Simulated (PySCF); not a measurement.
# Unknown compound

The spectra below were simulated for a compound C₇H₆FNSi.

¹H NMR (500 MHz, computed): δ 7.68 (m, 1H), 7.35 (d, 1H), 6.97 (m, 1H), 5.43 (s, 1H), 4.95 (s, 2H).

¹³C{¹H} NMR (computed): δ 168.4 (CH), 167.5 (C), 149.0 (CH), 145.6 (CH), 124.5 (C), 121.4 (C), 108.2 (CH).

[PySCF 2.14: GFN2-xTB geometry; shielding tensors at PBE0/pcSseg-1 (GIAO); isolated molecule; single conformer; averaged over atoms made equivalent by symmetry, fast rotation or ring inversion; non-relativistic]

Shifts are taken against calculated references (same method and geometry level): ¹H (31.72 ppm), ¹³C (186.93 ppm) vs TMS.

What is the structure?

Answers


- Rings plus π bonds: 6 (1 ring in the answer).
- 7 carbon signals for 7 carbons: no two carbons are equivalent.
- Carbon types of the structure: 3 × C, 4 × CH, leaving 2 H on heteroatoms.
- δC 168.4, 149.0, 145.6, 108.2: alkene CH.
- δC 167.5, 124.5: fully substituted alkene carbon.
- δC 121.4: nitrile carbon; typical of a nitrile.
- δH 7.68, 7.35, 6.97, 5.43: hydrogen on an alkene CH; olefinic region.
- δH 4.95: hydrogen on a silicon bonded to 2 C, in a 5-membered ring.

The compound is `C1=CC(=C/F)/[SiH2]/C1=C/C#N`.

This is the structure that produced the data.

Splittings by ¹⁹F in the carbon and heteronuclear signals aren't shown, as no couplings were computed. Shifts are as computed. Against solution values, carbons near 30 ppm lie about +3 ppm off and those near 130 ppm about +5 ppm. Of 1309 compounds with measured shifts, 239 miss one by over three times the rms of a fit or turn the order of signals round; such compounds aren't used in these exercises. No couplings were computed; multiplicities are counted from neighbouring protons, with m where these are inequivalent, close in shift, in a saturated or five-membered ring or joined by F or P, and br s for small geminal =CH2 splittings.

Time and hardware: the PBE0/pcSseg-1 NMR shielding run behind this (16 atoms in its input) took 94 s of wall time on one thread of Arm Neoverse N1, with a peak memory of 0.92 GiB. The host was shared with other jobs.
